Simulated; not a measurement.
The numbers below are computed, except where a source is named.
The protactinium anion Pa- inside a hard spherical wall (all orbitals vanish at R), configuration held at [Rn] 5f2 6d2 7s2 and not refilled when levels cross. Code: a radial shooting solver on a logarithmic mesh with Libxc functionals. Model: scalar-relativistic Kohn-Sham, PBE, spin-unpolarised, spherical densities, finite nucleus; Fermi nuclear charge, rms radius 5.6995 fm. Eigenvalues in eV, with the zero of energy where the potential of the charges vanishes at infinity; a dash marks a level that is unbound or too diffuse for the functional's potential to be trusted. A positive occupied level is held by the wall or, in an anion where self-interaction has pushed it up, behind a barrier. The pressure on the wall is -dE/dV.

| R (bohr) | E (hartree) | kinetic (hartree) | e(6p) | e(7s) | e(6d) | e(7p, empty) | e(5f) | e(7d, empty) | pressure (GPa) |
|---|---|---|---|---|---|---|---|---|---|
| 15 | -27190.5861 | 31795.188 | -17.418 | 0.051 | 2.092 | 2.135 | 2.585 | 3.654 | 0.0104 |
| 12 | -27190.5803 | 31795.206 | -16.985 | 0.348 | 2.460 | 2.643 | 3.012 | 5.138 | 0.0587 |
| 10 | -27190.5669 | 31795.264 | -16.358 | 0.800 | 2.996 | 3.398 | 3.630 | 7.059 | 0.270 |
| 8 | -27190.5184 | 31795.466 | -14.977 | 1.933 | 4.217 | 5.223 | 5.004 | 11.048 | 1.65 |
| 5 | -27189.9182 | 31797.667 | -8.688 | 10.391 | 11.017 | 18.289 | 11.721 | 33.330 | 57.4 |
| 4 | -27188.7224 | 31802.217 | -2.552 | 23.191 | 19.160 | 36.525 | 18.773 | 59.275 | 315 |
| 3 | -27183.5503 | 31821.344 | 14.888 | 66.626 | 43.839 | 91.808 | 37.384 | 129.35 | 2780 |
| 2.5 | -27174.6427 | 31851.856 | 38.632 | 126.92 | 77.453 | 163.26 | 58.642 | 213.80 | 10500 |
| 1.5 | -27054.2132 | 32219.928 | 298.74 | 669.41 | 395.52 | 762.41 | 217.18 | 861.12 | 378000 |

Timing: 9 timed runs behind this took 0.17 to 0.25 s of wall time each (median 0.18 s), on one thread of AMD EPYC 7R43. The hosts were shared with other jobs, which can slow a run.
